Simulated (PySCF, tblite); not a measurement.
Isomers of C4H11N2OSi (doublet state). Level: GFN2-xTB in tblite, geometry and Hessian alike; calculated harmonic values, unscaled, isolated species. This tight-binding method is rough: wavenumbers can miss measured ones by several per cent, in bad cases by 10 to 20. Modes of hydrogen on silicon can be 10 to 20 % off. One conformer each. Open shells enter through the occupations alone, without spin polarisation, and single modes of such species can be off by tens of per cent.

Electronic energies: B3LYP/pcH-1 single points on the GFN2-xTB geometries (PySCF, gas phase).

```tsv
SMILES	electronic energy, lowest = 0 (kcal/mol)
CC(=O)[N][SiH2]N(C)C	34.2
CC(=O)N[SiH]N(C)C	0.0
[CH2]N(C)[SiH2]NC(C)=O	3.4
```

How do GFN2-xTB zero-point energies change the relative energies?

| SMILES | ZPE (kcal/mol) | of it from modes above 1550 cm⁻¹ | electronic (kcal/mol) | with ZPE, lowest = 0 (kcal/mol) | lowest mode (cm⁻¹) | rings |
| --- | --- | --- | --- | --- | --- | --- |
| CC(=O)N[SiH]N(C)C | 94.8 | 48.9 | 0.0 | 0.0 | 54 | 0 |
| [CH2]N(C)[SiH2]NC(C)=O | 91.5 | 48.8 | 3.4 | 0.0 | 49 | 0 |
| CC(=O)[N][SiH2]N(C)C | 92.0 | 47.2 | 34.2 | 31.3 | 40 | 0 |

The zero-point energies span 3.3 kcal/mol, from `[CH2]N(C)[SiH2]NC(C)=O` to `CC(=O)N[SiH]N(C)C`. The order is unchanged, ties at the printed digit aside.

And how do the electronic energies of GFN2-xTB itself compare?

`CC(=O)N[SiH]N(C)C` 0.0; `[CH2]N(C)[SiH2]NC(C)=O` 2.9; `CC(=O)[N][SiH2]N(C)C` 4.3 kcal/mol, lowest = 0. Against the energies above, taken from the same isomer `CC(=O)N[SiH]N(C)C`, the largest difference is 29.9 kcal/mol.

What do entropy and thermal enthalpy add at 298.15 K and 1 bar (rigid rotor, harmonic oscillator, one conformer each)?

| SMILES | point group | symmetry number | S (cal/(mol K)) | H − H(0) (kcal/mol) | ZPE + H − H(0) − TS (kcal/mol) |
| --- | --- | --- | --- | --- | --- |
| CC(=O)N[SiH]N(C)C | C1 | 1 | 106.8 | 7.76 | 70.7 |
| [CH2]N(C)[SiH2]NC(C)=O | C1 | 1 | 108.9 | 8.13 | 67.1 |
| CC(=O)[N][SiH2]N(C)C | C1 | 1 | 107.5 | 7.81 | 67.7 |

S holds R ln(2S + 1) for the spin.

Wall times with 19 atoms in the input: PySCF (3 runs), 1.8 to 3.1 min each. They ran on one thread of various Arm Neoverse processors. The times give a sense of scale. The hosts were shared with other jobs, which can slow a run.
